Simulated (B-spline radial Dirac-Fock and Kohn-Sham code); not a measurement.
Compton profile of Np⁸²⁺

System: the Np⁸²⁺ ion in the configuration [Ne] 3s1.

Input file task.json (cfg lists n, l and occupation; rrms is the nuclear radius in fm):

```json
{"items": [{
  "Z": 93,
  "q": 82,
  "cfg": [[1, 0, 2], [2, 0, 2], [2, 1, 6], [3, 0, 1]],
  "A": 237,
  "rrms": 5.7436,
  "do": ["scatter"],
  "s": [0.0, 0.06, 0.08, 0.09, 0.12, 0.15, 0.18, 0.23, 0.28, 0.35, 0.44, 0.55, 0.68, 0.85, 1.06, 1.31, 1.64, 2.04, 2.54, 3.16, 3.94, 4.91, 6.11],
  "pz": [0, 0.1, 0.2, 0.3, 0.4, 0.5, 0.6, 0.8, 1.0, 1.2, 1.4, 1.6, 1.8, 2.0, 2.5, 3.0, 4.0, 5.0, 7.0, 10.0, 15.0, 20.0, 30.0, 40.0, 60.0, 100.0],
  "hv_scatter": [1000, 8047.8, 10000, 17479.3, 20000, 50000, 100000, 200000]
}]}
```

Run with: `python xray_run.py task.json out`

Level of theory: the impulse approximation on relativistic Hartree-Fock (Dirac-Fock) wave functions, averaged over the configuration; an atomic code on a B-spline grid. pz is in atomic units of momentum; subshell profiles are per electron, for a selection of subshells; open shells are spread over both j values by their weights.

```
 pz   J total   J 2s1/2   J 2p1/2   J 3s1/2
  0    0.2005    0.0257    0.0124    0.0509
0.8    0.2000    0.0257    0.0124    0.0505
  1    0.1997    0.0256    0.0124    0.0503
1.2    0.1993    0.0256    0.0124    0.0500
1.4    0.1989    0.0256    0.0124    0.0496
1.6    0.1984    0.0255    0.0124    0.0492
1.8    0.1979    0.0255    0.0124    0.0488
  2    0.1973    0.0254    0.0124    0.0483
2.5    0.1955    0.0253    0.0124    0.0469
  3    0.1935    0.0251    0.0124    0.0452
  4    0.1885    0.0246    0.0124    0.0413
  5    0.1826    0.0240    0.0124    0.0367
  7    0.1695    0.0225    0.0123    0.0270
 10    0.1500    0.0196    0.0122    0.0146
 15    0.1250    0.0140    0.0117   0.00561
 20    0.1052   0.00899    0.0108   0.00474
 30   0.06716   0.00287   0.00796   0.00297
 40   0.03977  0.000959   0.00510  0.000849
 60   0.01591  0.000634   0.00178  0.000162
100  0.004345  0.000351  0.000250  0.000104
```

J(0) = 0.2005. The 2p3/2 subshell gives the largest part, 29 %.

Mean momentum ⟨p⟩ by subshell (a.u.): 1s1/2 114, 2s1/2 41.1, 2p1/2 53.0, 2p3/2 42.6, 3s1/2 22.5.

Values without a named source are computed, but for edge energies of neutral atoms, which are taken from tables.
